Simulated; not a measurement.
```yaml
crystal:
  periodic: [false, false, false]
  atoms:
    - {symbol: Hf, position_ang: [0.525455, 0.001063, -0.001771]}
    - {symbol: C, position_ang: [-1.447520, 0.479215, 1.558115]}
    - {symbol: C, position_ang: [-0.346111, 1.211773, 2.079646]}
    - {symbol: C, position_ang: [0.626682, 0.275630, 2.545412]}
    - {symbol: C, position_ang: [0.119860, -1.034873, 2.317026]}
    - {symbol: C, position_ang: [-1.155706, -0.914951, 1.692638]}
    - {symbol: H, position_ang: [-2.364125, 0.906698, 1.133717]}
    - {symbol: H, position_ang: [-0.240246, 2.303024, 2.093070]}
    - {symbol: H, position_ang: [1.601696, 0.530868, 2.977656]}
    - {symbol: H, position_ang: [0.623216, -1.978456, 2.561038]}
    - {symbol: H, position_ang: [-1.804009, -1.746878, 1.389979]}
    - {symbol: C, position_ang: [0.606762, -0.287692, -2.548522]}
    - {symbol: C, position_ang: [0.111013, 1.027443, -2.323599]}
    - {symbol: C, position_ang: [-1.161023, 0.920090, -1.689435]}
    - {symbol: C, position_ang: [-1.461832, -0.471027, -1.545518]}
    - {symbol: C, position_ang: [-0.369051, -1.214393, -2.070206]}
    - {symbol: H, position_ang: [1.577077, -0.552171, -2.985688]}
    - {symbol: H, position_ang: [0.619224, 1.966005, -2.576759]}
    - {symbol: H, position_ang: [-1.801121, 1.758234, -1.386384]}
    - {symbol: H, position_ang: [-2.378621, -0.889515, -1.112711]}
    - {symbol: H, position_ang: [-0.271284, -2.306479, -2.078842]}
    - {symbol: O, position_ang: [1.803229, 1.538786, 0.114225]}
    - {symbol: H, position_ang: [2.383637, 1.770786, -0.630210]}
    - {symbol: O, position_ang: [1.807997, -1.531990, -0.126592]}
    - {symbol: H, position_ang: [2.394801, -1.761190, 0.613714]}
basis:
  gaussian: {orbitals: def2-TZVP}
magnetization: {spin_polarized: true, initial_magnetization: 2}
hamiltonian: {xc: pbe0, dispersion: d4}
scf: {omitted_lower_state_checks: [starts]}
output: {orbitals: {seedname: orbitals}}
```

```sh
$ dft run in.yaml --threads 4 --pin off --events-out ev --progress --plain --max-ram 6963MiB
```

Question: Does this run fit into the memory that it is given?

Answer: No. It has 484 basis functions, and the program plans for 8 GiB where 7 GiB are given.

Time and hardware: the PBE0-D4/def2-TZVP single point behind this (25 atoms in its input) lasted 3.8 s of wall time on 4 threads of AMD EPYC 9R45. The host was shared with other jobs. The program was a development build.
